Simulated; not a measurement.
Program: an electronic-structure code. Geometries: PBE0-D4/def2-TZVP. ΔE: electronic, gas phase. CBS: MP2 limit from def2 TZ/QZ plus the TZ coupled-cluster correction, frozen cores. DFT in def2-TZVPP. def2 core potentials past Kr. For I, Se, Zr outer-core shells are correlated without core-valence functions, which leaves a few kJ/mol of doubt a bond. Scalar relativity is left out up to krypton. Each species was taken in one conformer, which may not be the lowest.

Reaction (redistribution): `C[Se][SiH](F)Cl` + `C[N](C)[Zr]([F])([F])[I]` → `C[Se][Zr]([F])([F])[N](C)C` + `F[SiH](Cl)I`

```json
{"level": "B2PLYP", "ΔE (kJ/mol)": "49.7"}
{"level": "PBE", "ΔE (kJ/mol)": "45.5"}
{"level": "r2SCANh", "ΔE (kJ/mol)": "50.2"}
{"level": "MP2/def2-SVP", "ΔE (kJ/mol)": "52.1"}
```

Problem. What does CCSD(T)/CBS give? (An estimate is asked.)

Solution. Computed: +47.3 kJ/mol. The listed levels differ from it by 2.4, -1.8, 2.9, 4.8 kJ/mol.

Largest T1 diagnostic among the species: 0.015.

In def2-TZVPP, CCSD(T) changes the Hartree–Fock value by −10.2 kJ/mol (the triples alone add −1.4 kJ/mol) and MP2 changes it by −8.4 kJ/mol. At CCSD(T), def2-SVP lies +3.1 kJ/mol from the extrapolated value and def2-TZVPP +1.1 kJ/mol. From BLYP to BHLYP (50 % exact exchange), in def2-TZVPP and without D4, ΔE moves by +7.3 kJ/mol.

CCSD(T)/CBS has its own doubt, a few kJ/mol and more with outer-core shells, so smaller differences from it don't rank the levels.

Wall times of runs on species here (5 to 17 atoms): PBE0-D4/def2-TZVPP single point (4 runs), 2.5 to 7 s each on 2 to 4 threads, plus one NVIDIA H100 GPU for 2 of the runs; PBE0-D4/def2-TZVP vibrational analysis (3 runs), 96 s to 5.1 min each on 2 to 4 threads, plus one NVIDIA H100 GPU for one of the runs. The processor was AMD EPYC 7R13 (where recorded). Some hosts and some GPUs were shared, and the program was a development build.
